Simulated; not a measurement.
Rf10+, configuration [Rn] 5f8 (the NIST ground configuration). Method: scalar-relativistic Kohn-Sham, PBEsol, spin-polarised, spherical densities, finite nucleus; open shells are filled with parallel spins first (spin-orbit coupling, left out, can overturn this in heavy ions); Fermi nuclear charge, rms radius 5.95 fm (estimated from 0.836 A^(1/3) + 0.57 fm); computed with a radial shooting solver on a logarithmic mesh with Libxc functionals.

Unscreened Slater integrals over Kohn-Sham orbitals (eV). They are taken over the spin-up orbitals.

integral,value
"F0(6p,6p)",19.838
"F2(6p,6p)",10.969
"F0(6p,5f)",22.815
"F2(6p,5f)",9.7586
"G2(6p,5f)",4.8345
"G4(6p,5f)",3.9037
"F0(6p,6s)",21.266
"G1(6p,6s)",13.210
"F0(5f,5f)",30.095
"F2(5f,5f)",15.501
"F4(5f,5f)",10.377
"F6(5f,5f)",7.7252
"F0(5f,6s)",25.638
"G3(5f,6s)",6.8832
"F0(6s,6s)",23.283

Derived for the open shells (J is the average intra-shell exchange parameter used in DFT+U). 5f: F4/F2 = 0.669, F6/F2 = 0.498, J = (286 F2 + 195 F4 + 250 F6)/6435 = 1.304 eV.

The calculation behind this took 0.31 s of wall time on one thread (processor not recorded).
